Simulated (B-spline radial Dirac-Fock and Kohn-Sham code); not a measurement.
**At⁷¹⁺: scattering cross sections and density moments**

System: At⁷¹⁺ in the configuration [Ne] 3s2 3p2.

These are calculated numbers from a radial B-spline solver; the model is Dirac-Fock densities.

| Property | Result |
| --- | --- |
| Sum of ⟨r⟩ | 1.111 bohr |
| Sum of ⟨r²⟩ | 0.1421 bohr² |
| Sum of ⟨1/r⟩ | 446.91 per bohr |
| Langevin diamagnetic susceptibility | -0.113 × 10⁻⁶ cm³/mol |
| Lamb shielding (α²/3)Σ⟨1/r⟩ | 7933 ppm |

Coherent scattering is the Thomson cross section weighted by f₀², without anomalous dispersion; incoherent scattering is Klein-Nishina weighted by S. The Lamb formula is the non-relativistic shielding expression. Electron correlation is left out. A dash stands where the photon energy is too low for the impulse approximation behind that column.

```csv
hν (keV),coherent (b),incoherent (b),incoherent per electron (b)
2,130.1,–,–
8.0478,126.4,–,–
10,124.3,–,–
20,109.3,–,–
30,91.48,–,–
50,62.56,2.529,0.181
200,10.32,4.181,0.299
500,2.177,3.631,0.259
```

Incoherent scattering overtakes coherent scattering between 200 and 500 keV.
